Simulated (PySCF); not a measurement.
## [Tb(mal)]2+ at several levels of theory

Computed with PySCF 2.14.0 (density fitting, no spin-orbit coupling) at the geometry relaxed with PBE0:

```xyz
9
[Tb(mal)]2+ (singlet in the valence; each metal's 4f electrons, 8 of them, lie in its core potential, out of spins and levels)
Tb    0.0000    0.0000   -0.5208
O     1.2986    0.0000    1.0704
O    -1.2986    0.0000    1.0704
C     1.2171    0.0000    2.3704
C    -1.2171    0.0000    2.3704
C     0.0000    0.0000    3.0473
H     2.1763    0.0000    2.9106
H    -2.1763    0.0000    2.9106
H     0.0000    0.0000    4.1400
```

```
level                                                              basis    state  HOMO (eV)  gap (eV)  charge on Tb1 (e)  population of f-type functions on Tb1 (polarisation alone where 4f lies in the core)  dipole about the centre of mass (D)  largest force component (eV/Å)
 PBE0      Tb lcecp-1-SVP with ECP54, O def2-SVP, C def2-SVP, H def2-SVP  singlet     -16.93      4.55               1.84                                                                                  0.06                                 0.16                            0.01
 BP86                                                           the same  singlet     -16.11      2.74               1.72                                                                                  0.06                                 0.42                            0.71
 PBE0  Tb lcecp-1-TZVP with ECP54, O def2-TZVP, C def2-TZVP, H def2-TZVP  singlet     -16.80      4.56               1.98                                                                                  0.06                                 0.16                            0.53
```

In the lcecp rows the 4f levels are missing from HOMO and gap, and the state counts the valence alone.

Charges are Mulliken's, which hang on the basis. The relaxation used the grid (50, 194), these runs (75, 302) or, all-electron (x2c bases, spin-free X2C Hamiltonian), (99, 590).

Task: What does TPSS with Tb lcecp-1-SVP with ECP54, O def2-SVP, C def2-SVP, H def2-SVP give here?

Result: state singlet, HOMO (eV) -15.96, gap (eV) 2.84, charge on Tb1 (e) 1.77, population of f-type functions on Tb1 (polarisation alone where 4f lies in the core) 0.05, dipole about the centre of mass (D) 0.23, largest force component (eV/Å) 0.70. Time: 11 s on 2 threads of Arm Neoverse V1, on a shared host, from an already converged density.

In the first row's basis the gap widens with exact exchange: 2.7 to 2.8 eV for BP86, TPSS (none); 4.6 eV for PBE0 (a fixed share).

An lcecp potential fixes the number of 4f electrons, so in runs with it no electron can move into or out of that shell.
